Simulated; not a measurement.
# Match the barriers

Saddle point of CH₇BO₂S, closed shell (BH₃SO₂ ([OH][B]([OH])[SH]) + CH₄ → CH₅BO₂ ([CH3][B]([OH])[OH]) + H₂S; bonds formed: B1–C6, S2–H5; bonds broken: B1–S2, H5–C6), PBE0-D4/def2-TZVP structure:

B1  (-0.359, -0.280, -0.166)
S2  (1.092, 0.180, -1.734)
O3  (-0.117, -1.557, 0.320)
O4  (-1.582, 0.175, -0.651)
H5  (0.723, 0.652, -0.143)
C6  (0.169, 0.827, 1.104)
H7  (1.984, -0.720, -1.292)
H8  (-0.626, -2.218, -0.153)
H9  (-1.730, -0.050, -1.571)
H10  (1.033, 0.516, 1.688)
H11  (0.154, 1.906, 0.943)
H12  (-0.739, 0.568, 1.655)
(Å)

Computed with an electronic-structure code (basis: def2-TZVPP, with def2-QZVPP for the basis limit); correlated methods freeze the cores. Extrapolation: Hartree–Fock as exp(−7.88 √X), correlation as X^−2.97. Four methods, as single points on the PBE0-D4 structures, gave these electronic barriers from the start structure: 2.378, 2.510, 2.863, 3.519 eV.

Problem. The methods were, in alphabetical order, BHLYP-D4, BLYP-D4, HF, r2SCAN-D4. Which gave which? (Judge from chemistry; the calculation decides.)

Solution. By the calculation: r2SCAN-D4 2.378; BLYP-D4 2.510; BHLYP-D4 2.863; HF 3.519 eV. For comparison, CCSD(T) at an estimated basis limit (MP2 extrapolated from triple and quadruple zeta, plus CCSD(T) − MP2 in triple zeta) gives 2.643 eV.

The T1 diagnostic stays at or below 0.012. The end structure is not quite a true minimum (one mode of 51i cm⁻¹).

Labels in which every atom is bracketed show which atoms are joined, not bond orders.

For scale, one of the runs: CCSD(T)/def2-TZVPP, 264 basis functions, launched by `dft run in.yaml --threads 8 --pin off --events-out ev --progress --plain --max-ram 19148MiB`. The run took 110 s on 8 CPU threads of an Arm Neoverse V2 (shared host), with 6.7 GiB of host memory at its peak.
